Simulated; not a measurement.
Reactions of C2H9AlSi, SMILES `[CH3][AlH][SiH2]C`.

Program: an electronic-structure code. Geometries: PBE0-D4/def2-TZVP. ΔE: electronic, gas phase. CBS: MP2 limit from def2 TZ/QZ plus the TZ coupled-cluster correction, frozen cores. This one scheme is used for every species. Each species was taken in one conformer, which may not be the lowest.

(1) Order these by ΔE at CCSD(T)/CBS, lowest first. (An estimate is asked.)
A. `[CH3][AlH][SiH2]C` + `CBN` → `CB[NH][AlH][CH3]` + `C[SiH3]`
B. `[CH3][AlH][SiH2]C` + HCl → `C[SiH2]Cl` + `[CH3][AlH2]`
C. `[CH3][AlH][SiH2]C` + CH₃OH → `C[SiH2][AlH][CH2]O` + CH₄
D. `[CH3][AlH][SiH2]C` + H₂S → `[CH3][AlH][SH]` + `C[SiH3]`
E. `[CH3][AlH][SiH2]C` + `BN[SiH](C)C` → `BN([SiH2]C)[SiH](C)C` + `[CH3][AlH2]`
F. `[CH3][AlH][SiH2]C` + `NBO` → `[CH3][AlH][O]BN` + `C[SiH3]`
G. `[CH3][AlH][SiH2]C` + H₂S → `[CH3][AlH][SiH2]S` + CH₄
H. `[CH3][AlH][SiH2]C` + `N=CO` → `[CH3][AlH][C](=N)O` + `C[SiH3]`

Largest T1 diagnostic: 0.014, for `N=CO`.

Answers

(1) F (-1.55 eV), D (-1.33 eV), B (-1.06 eV), A (-0.89 eV), G (-0.73 eV), E (-0.53 eV), H (-0.04 eV), C (+0.10 eV).

Wall times of runs on species here: PBE0-D4/def2-TZVP vibrational analysis (14 runs), 1.5 s to 3.4 min each. They ran on 2 to 4 threads of Arm Neoverse V2 (where recorded). Some shared hosts; development build.
